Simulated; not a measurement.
Values are calculated unless marked as measured or tabulated.
Ra20+, 68 electrons, occupied as [Xe] 4f14 (the NIST ground configuration). Code: a radial shooting solver on a logarithmic mesh with Libxc functionals. Model: scalar-relativistic Kohn-Sham, r2SCAN, spin-polarised, spherical densities, finite nucleus; meta-GGA in the generalised Kohn-Sham scheme; Fermi nuclear charge, rms radius 5.7211 fm.

Normalised radial functions P(r) = r R(r), r in bohr:

r,4d,4f,5p
0.0007413,0.0000,0.0000,0.0029
0.0008493,0.0000,0.0000,0.0036
0.0009653,0.0000,0.0000,0.0044
0.001106,0.0001,0.0000,0.0055
0.001257,0.0001,0.0000,0.0068
0.00144,0.0001,0.0000,0.0085
0.001637,0.0002,0.0000,0.0104
0.001875,0.0002,0.0000,0.0130
0.002131,0.0003,0.0000,0.0159
0.002442,0.0005,0.0000,0.0198
0.002775,0.0007,0.0000,0.0242
0.003179,0.0010,0.0000,0.0300
0.003613,0.0014,0.0000,0.0367
0.00414,0.0020,0.0000,0.0453
0.004705,0.0028,0.0000,0.0551
0.00539,0.0040,0.0000,0.0677
0.006127,0.0056,0.0000,0.0819
0.007019,0.0080,0.0001,0.0998
0.007978,0.0111,0.0001,0.1196
0.00914,0.0158,0.0002,0.1441
0.01047,0.0223,0.0003,0.1723
0.0119,0.0308,0.0005,0.2022
0.01363,0.0431,0.0009,0.2372
0.0155,0.0589,0.0014,0.2724
0.01775,0.0814,0.0022,0.3107
0.02018,0.1097,0.0035,0.3458
0.02312,0.1491,0.0056,0.3789
0.02628,0.1969,0.0087,0.4022
0.0301,0.2614,0.0137,0.4138
0.03421,0.3365,0.0209,0.4068
0.0392,0.4328,0.0323,0.3743
0.04455,0.5382,0.0481,0.3151
0.05104,0.6632,0.0726,0.2186
0.05801,0.7870,0.1054,0.0964
0.06646,0.9144,0.1540,-0.0606
0.07554,1.0158,0.2163,-0.2219
0.08654,1.0835,0.3042,-0.3862
0.09836,1.0877,0.4106,-0.5086
0.1127,1.0048,0.5508,-0.5731
0.1281,0.8269,0.7079,-0.5463
0.1467,0.5242,0.8970,-0.4090
0.1681,0.1147,1.0996,-0.1649
0.1911,-0.3389,1.2892,0.1318
0.2189,-0.8418,1.4707,0.4587
0.2488,-1.2743,1.6040,0.7059
0.285,-1.6238,1.6848,0.8268
0.324,-1.8022,1.6889,0.7575
0.3712,-1.8107,1.6111,0.4790
0.4218,-1.6623,1.4665,0.0632
0.4833,-1.3845,1.2547,-0.4547
0.5493,-1.0676,1.0230,-0.9124
0.6293,-0.7349,0.7702,-1.2632
0.7153,-0.4690,0.5499,-1.4028
0.8195,-0.2598,0.3534,-1.3378
0.9314,-0.1321,0.2127,-1.1194
1.067,-0.0557,0.1108,-0.8052
1.213,-0.0212,0.0531,-0.5143
1.389,-0.0063,0.0209,-0.2729
1.579,-0.0016,0.0073,-0.1277
1.809,-0.0003,0.0020,-0.0471
2.056,0.0000,0.0005,-0.0150
2.356,0.0000,0.0001,-0.0035

4d: eigenvalue -1026.8 eV, 1 radial node at r = 0.174 bohr, <r> = 0.381 bohr, 90 % of the charge inside 0.563 bohr. 4f: eigenvalue -701.70 eV, 0 radial nodes, <r> = 0.380 bohr, 90 % of the charge inside 0.589 bohr. 5p: eigenvalue -552.49 eV, 3 radial nodes at r = 0.0632, 0.181, 0.429 bohr, <r> = 0.760 bohr, 90 % of the charge inside 1.07 bohr.

The calculation behind this took 0.28 s (wall time) on one thread (processor not recorded).
